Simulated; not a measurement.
Compare A (`C#C[SiH2]CC`) with its isomer B (`C#CC(C)[SiH3]`).

Calculated with an electronic-structure code (gas phase, PBE0-D4/def2-TZVP geometries, no zero-point term in ΔE). CCSD(T)/CBS is the MP2 limit (def2-TZVPP, def2-QZVPP) plus CCSD(T) − MP2 in def2-TZVPP, frozen cores. DFT in def2-TZVPP. B3LYP here is the variant with VWN-RPA as its local correlation; programs differ in this. One conformer a species, not always the lowest.

A:

```xyz
13

C     1.9836    2.1147   -0.2500
C     0.8698    1.6557   -0.3183
Si   -0.8064    0.9257   -0.3961
C    -0.8564   -0.6604    0.5961
C     0.1283   -1.7184    0.1085
H     2.9655    2.5257   -0.1930
H    -1.7736    1.9221    0.1339
H    -1.1222    0.6621   -1.8253
H    -1.8835   -1.0408    0.5600
H    -0.6619   -0.4067    1.6437
H    -0.0726   -2.0027   -0.9277
H     1.1565   -1.3516    0.1528
H     0.0729   -2.6254    0.7154
```

B:

```xyz
13

C    -2.0235   -1.1730   -1.0242
C    -1.1801   -0.6939   -0.3142
C    -0.1414   -0.0910    0.4951
C     1.1310   -0.9441    0.5516
Si    0.2125    1.6444   -0.1872
H    -2.7756   -1.6010   -1.6433
H    -0.5283    0.0498    1.5124
H     0.9167   -1.9329    0.9623
H     1.8872   -0.4674    1.1791
H     1.5516   -1.0813   -0.4467
H     0.7395    1.5278   -1.5708
H    -1.0266    2.4616   -0.1852
H     1.2371    2.3009    0.6710
```

Q: Which isomer does CCSD(T)/CBS put lower? Give the gap. (An estimate is asked.)

A: the program gave: A, by 58.3 kJ/mol.

Q: Give E(B) − E(A) in kJ/mol with HF/def2-TZVPP, PBE-D4, PBE0-D4, B2PLYP, MP2/def2-TZVPP, CCSD(T)/def2-TZVPP, B3LYP-D4. (Best estimate.)

A: Computed: HF/def2-TZVPP 58.9, PBE-D4 50.8, PBE0-D4 51.5, B2PLYP 57.5, MP2/def2-TZVPP 55.9, CCSD(T)/def2-TZVPP 57.0, B3LYP-D4 54.3. None reverses the order clearly.

Largest T1 diagnostic: 0.011.

Wall times of runs on species here (13 atoms): PBE-D4/def2-TZVPP single point (2 runs), 2.7 to 3.1 s each; PBE0-D4/def2-TZVPP single point (2 runs), 3.1 to 3.7 s each; B3LYP-D4/def2-TZVPP single point (2 runs), 5.5 to 6.5 s each; MP2/def2-QZVPP single point (2 runs), 30 to 32 s each; CCSD(T)/def2-TZVPP single point (2 runs), 3.2 to 3.6 min each; PBE0-D4/def2-TZVP vibrational analysis, 3.6 min. They ran on 4 threads of Arm Neoverse V1 or Arm Neoverse V2. The hosts were shared, and the program was a development build.
